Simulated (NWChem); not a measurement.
```
            SMILES   formula       geometry optimised at
-  ---------------  --------  --------------------------
A     F/C(Br)=C\Cl  C2HBrClF         PBE-D3(BJ)/def2-SVP
B        C1CC1(F)F    C3H4F2  B3LYP/6-31G* (spherical d)
C   [CH3][InH][OH]    CH5InO               PBE0/def2-SVP
D  [Mg]([OH])[CH3]    CH4MgO         PBE-D3(BJ)/def2-SVP
```

Task: Rank by vertical ionisation energy (ΔSCF), lowest first, as NWChem gives it at Hartree-Fock/def2-SVP; def2 core potentials past Kr. Flexible species stand in one conformer each, which need not be the lowest.

Result: D (8.55 eV), A (9.04 eV), C (9.34 eV), B (10.77 eV)
